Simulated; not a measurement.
Neutral flerovium, configuration [Rn] 5f14 6d8 7s2 7p4 (a chosen configuration; the ground configuration is not known).

Calculated with a radial shooting solver on a logarithmic mesh with Libxc functionals: scalar-relativistic Kohn-Sham, r2SCAN, spin-polarised, spherical densities, finite nucleus; open shells are filled with parallel spins first (spin-orbit coupling, left out, can overturn this in heavy ions); meta-GGA in the generalised Kohn-Sham scheme; Fermi nuclear charge, rms radius 6.1 fm (estimated from 0.836 A^(1/3) + 0.57 fm).

Energy parts (hartree):
total: -49236.1065
kinetic: 66243.8330
electron-nucleus: -132143.1624
Hartree: 17368.2831
exchange-correlation: -705.0602

Orbitals (lengths in bohr, moments of r in powers of bohr; <r^-3> diverges for s and p1/2):
orbital  occ.  eigenvalue (hartree)  <r^-3>       <r>
1s up       1             -7424.687       -  0.009467
1s down     1             -7424.686       -  0.009467
2s up       1             -1527.322       -   0.03978
2s down     1             -1527.316       -   0.03978
2p up       3             -1131.958  126800   0.04059
2p down     3             -1131.952  126800   0.04059
3s up       1             -412.2526       -    0.1041
3s down     1             -412.2510       -    0.1041
3p up       3             -306.8632   33710    0.1145
3p down     3             -306.8615   33710    0.1145
3d up       5             -245.1510    2866    0.1060
3d down     5             -245.1472    2865    0.1060
4s up       1             -119.5038       -    0.2221
4s down     1             -119.4992       -    0.2221
4p up       3             -85.38505    9883    0.2507
4p down     3             -85.38201    9882    0.2507
4d up       5             -61.83026   795.0    0.2593
4d down     5             -61.82603   795.0    0.2593
4f up       7             -40.32735   186.1    0.2458
4f down     7             -40.32274   186.1    0.2458
5s up       1             -31.90430       -    0.4384
5s down     1             -31.89078       -    0.4385
5p up       3             -20.58289    2828    0.5087
5p down     3             -20.57208    2826    0.5088
5d up       5             -11.92559   203.6    0.5719
5d down     5             -11.91596   203.5    0.5719
6s up       1              -6.39286       -    0.8851
6s down     1              -6.36102       -    0.8827
5f up       7              -4.01654   35.88    0.6720
5f down     7              -4.00177   35.96    0.6708
6p up       3              -3.24516   598.6     1.101
6p down     3              -3.18815   606.0     1.097
6d up       5              -0.92493   28.63     1.484
6d down     3              -0.85382   28.95     1.479
7s up       1              -0.77788       -     2.072
7s down     1              -0.69857       -     2.066
7p up       3              -0.21937   62.55     3.062
7p down     1              -0.15334   56.06     3.222

The highest occupied level is 7p down at -4.173 eV. The spin density at the nucleus is -162.1 e/bohr^3 (1s -5.5, 2s -14.4, 3s 14.2, 4s 22.2, 5s -1.0, 6s -169.1, 7s -8.6). Spin moment in Bohr magnetons: 4. The density falls to 0.001 e/bohr^3 at r = 4.97 bohr.

Cost: the calculation behind this needed 0.43 s on one thread of Arm Neoverse N1. The host was shared with other jobs.
